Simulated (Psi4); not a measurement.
The Psi4 input:
```
memory 2 GB

molecule mol {
1 2
  P    -0.000000   -0.000000   -0.984938
  P     0.000000    0.000000    0.984938
}

set basis sto-3g
set reference uks

energy('m06-2x')
print_variables()
```

Question: Predict the nuclear repulsion energy from M06-2X/STO-3G in Psi4 1.11.

Answer: 60.4428 Eh

Question: Predict the total energy from M06-2X/STO-3G.

Answer: -674.681279 Ha

Question: Estimate the <S^2> that M06-2X/STO-3G returns for this input.

Answer: 0.750

Question: Give the number of basis functions at the level M06-2X/STO-3G.

Answer: 18

These values belong to the state on which the SCF converged, which isn't shown to be the lowest.
